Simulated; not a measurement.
GeMeI3 (CH3GeI3). The state is a singlet with charge 0. Geometry relaxed at PBE-D4/def2-SVP.

```csv
atom,x (Å),y (Å),z (Å)
Ge1,0.419,-0.666,0.038
C2,-0.623,0.991,-0.056
H3,-0.142,1.747,0.593
H4,-1.652,0.781,0.294
H5,-0.638,1.339,-1.107
I6,-0.654,-2.447,-1.428
I7,0.497,-1.503,2.439
I8,2.793,-0.242,-0.772
```

In the def2 sets I takes a core potential; there is no spin–orbit coupling.

Task: Estimate the harmonic wavenumbers at RKS PBE-D4/def2-SVP (unscaled). Is this a minimum?

Result: 61, 61, 89, 133, 134, 134, 191, 254, 254, 579, 778, 778, 1182, 1365, 1365, 2988, 3115, 3115 cm⁻¹. Yes, no mode is imaginary beyond noise. Zero-point energy 99.1 kJ/mol. Hardware: 2 threads of AMD EPYC 7R13 on a shared host. Wall time 91 s.
